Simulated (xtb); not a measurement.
xtb input:

```bash
xtb mol.xyz --gfn 2 --sp --chrg -1 --uhf 4
```
mol.xyz:
```
2

Mn    -0.00000000    -0.00000000    -0.39540770
O      0.00000000     0.00000000     1.23564905
```

**Question.** Predict the final energy.

**Answer.** -6.90542 Eh (GFN2-xTB).
